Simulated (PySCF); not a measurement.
Species: C4H5F3.
Numbering: `[F:1][C:2]([F:3])([F:4])[CH:5]1[CH2:6][CH2:7]1` (hydrogens: H8 on C5; H9, H10 on C6; H11, H12 on C7)

Computed with core-valence-separated Tamm–Dancoff BHandHLYP/aug-pcX-1 (pcseg-1 on H) in PySCF, non-relativistic, gas phase, PBE0-D3(BJ)/def2-SVP geometry.

Computed carbon K-edge spectrum, Gaussian lines of 0.3 eV full width, highest printed point 100; it ends one width below the last computed root. Absolute energies from this functional tend to lie a few eV below measured edges; no shift was applied.

(photon energy (eV), absorption): (285.7, 0), (285.8, 3), (285.9, 10), (286.0, 24), (286.1, 33), (286.2, 36), (286.3, 37), (286.4, 46), (286.5, 64), (286.6, 88), (286.7, 100), (286.8, 77), (286.9, 45), (287.0, 42), (287.1, 52), (287.2, 49), (287.3, 40), (287.4, 35), (287.5, 28), (287.6, 17), (287.7, 10), (287.8, 6), (287.9, 3), (288.0, 2), (288.1, 1), (288.2, 1), (288.3, 2)

**Question.** Assign the maxima to core holes.

**Answer.** 2 maxima:
- 286.7 eV: C6/C7 (three-membered-ring carbon), 286.72 eV, f = 0.085, sum of 2, 86 % of the height at the exact maximum; C6/C7 (three-membered-ring carbon), 286.51 eV, f = 0.036, sum of 2, 13 % of the height at the exact maximum
- 287.1 eV: C5 (three-membered-ring carbon), 287.09 eV, f = 0.039, 73 % of the height at the exact maximum; C6/C7 (three-membered-ring carbon), 287.23 eV, f = 0.016, sum of 2, 23 % of the height at the exact maximum

Further lines of some strength in the range: C6/C7, 286.08 eV, f = 0.025, sum of 2; C5, 286.28 eV, f = 0.021; C5, 287.44 eV, f = 0.007; C6/C7, 287.44 eV, f = 0.018, sum of 2.

Roots within 0.03 eV on the same or equivalent atoms count as one line; shares under 12 % aren't listed.

Vibrational structure and lifetime widths aren't in the curve. The ionisation threshold wasn't computed; near and above it a finite basis only mimics Rydberg series and continuum.

Shape of the structure used: `[F:1][C:2]([F:3])([F:4])[CH:5]1[CH2:6][CH2:7]1`: F1–C2–C5–C6 -35°.

Timing: the PySCF run behind this (12 atoms in its input) took 21 s (wall time) on one thread of Intel Xeon Platinum 8581C, with a peak memory of 0.95 GiB. The host was shared with other jobs.
